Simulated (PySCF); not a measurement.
# Steps of a relaxation of Yb(CH3)3

Yb(CH3)3 (singlet in the valence; each metal's 4f electrons, 13 of them, lie in its core potential, out of spins and levels; a saddle point, relaxed within its symmetry). PySCF 2.14.0, RKS PBE0, Yb lcecp-1-SVP with ECP59, C def2-SVP, H def2-SVP; non-relativistic Hamiltonian with scalar-relativistic core potentials where named; density fitting; no spin-orbit coupling. Origin of the start: template. Columns: position (Å) and force (eV/Å). Energies are counted from the last step; some of the 6 steps are shown. Forces carry noise of the integration grid, about 0.01 to 0.03 eV/Å.

Run from Python with OMP_NUM_THREADS=2. Where DIIS fails, smearing, a level shift and second-order steps follow.
It took 48 s on 2 threads of Arm Neoverse V2, with other jobs on the host, from the converged density of the start.

```xyz
13
step 0  E = 0.147 eV
Yb    0.0000    0.0000    0.0000     0.00    0.00    0.00
C     2.3916    0.0000    0.0000    -1.52   -0.10    0.00
H     2.7549    0.5138   -0.8900     0.41    0.25   -0.33
H     2.7549    0.5138    0.8900     0.41    0.25    0.33
H     2.7549   -1.0277    0.0000     0.39   -0.40    0.00
C    -1.1958    2.0712    0.0000     0.84   -1.27    0.00
H    -1.8224    2.1289   -0.8900    -0.42    0.23   -0.33
H    -1.8224    2.1289    0.8900    -0.42    0.23    0.33
H    -0.4875    2.8997    0.0000     0.16    0.53    0.00
C    -1.1958   -2.0712    0.0000     0.67    1.36    0.00
H    -0.9325   -2.6427   -0.8900     0.01   -0.48   -0.33
H    -0.9325   -2.6427    0.8900     0.01   -0.48    0.33
H    -2.2675   -1.8720    0.0000    -0.54   -0.13    0.00
```

```xyz
13
step 2  E = 0.001 eV
Yb    0.0000    0.0000    0.0000     0.00    0.00    0.00
C     2.3428   -0.0053    0.0000     0.08    0.00    0.00
H     2.7784    0.5151   -0.8800    -0.02   -0.04    0.06
H     2.7784    0.5151    0.8800    -0.02   -0.04   -0.06
H     2.7792   -1.0259    0.0000     0.00    0.08    0.00
C    -1.1668    2.0316    0.0000    -0.04    0.07    0.00
H    -1.8353    2.1486   -0.8800     0.05    0.00    0.06
H    -1.8353    2.1486    0.8800     0.05    0.00   -0.06
H    -0.5011    2.9198    0.0000    -0.07   -0.04    0.00
C    -1.1760   -2.0263    0.0000    -0.04   -0.07    0.00
H    -0.9431   -2.6637   -0.8800    -0.03    0.04    0.06
H    -0.9431   -2.6637    0.8800    -0.03    0.04   -0.06
H    -2.2781   -1.8939    0.0000     0.07   -0.04    0.00
```

```xyz
13
step 3  E = 0.000 eV
Yb    0.0000    0.0000    0.0000     0.00    0.00    0.00
C     2.3439   -0.0053    0.0000     0.02   -0.01    0.00
H     2.7791    0.5135   -0.8788     0.00   -0.01    0.01
H     2.7791    0.5135    0.8788     0.00   -0.01   -0.01
H     2.7817   -1.0234    0.0000     0.01    0.02    0.00
C    -1.1674    2.0326    0.0000     0.00    0.02    0.00
H    -1.8343    2.1500   -0.8788     0.01    0.00    0.01
H    -1.8343    2.1500    0.8788     0.01    0.00   -0.01
H    -0.5045    2.9207    0.0000    -0.02    0.00    0.00
C    -1.1766   -2.0272    0.0000    -0.02   -0.01    0.00
H    -0.9448   -2.6635   -0.8788    -0.01    0.01    0.01
H    -0.9448   -2.6635    0.8788    -0.01    0.01   -0.01
H    -2.2771   -1.8973    0.0000     0.01   -0.02    0.00
```

Q: Where does the relaxation end?

A: It converges at step 5 in C3h:
```xyz
13
step 5  E = 0
Yb    0.0000    0.0000    0.0000
C     2.3453   -0.0066    0.0000
H     2.7800    0.5126   -0.8778
H     2.7800    0.5126    0.8778
H     2.7872   -1.0221    0.0000
C    -1.1669    2.0344    0.0000
H    -1.8339    2.1513   -0.8778
H    -1.8339    2.1513    0.8778
H    -0.5084    2.9248    0.0000
C    -1.1784   -2.0277    0.0000
H    -0.9461   -2.6639   -0.8778
H    -0.9461   -2.6639    0.8778
H    -2.2787   -1.9027    0.0000
```

Q: How did the contacts change?

A: 
```
      contact  start (Å)  end (Å)
 Yb1–C2 (CH3)      2.392    2.345
 Yb1–C6 (CH3)      2.392    2.345
Yb1–C10 (CH3)      2.392    2.345
```


An lcecp potential fixes the number of 4f electrons, so in runs with it no electron can move into or out of that shell.
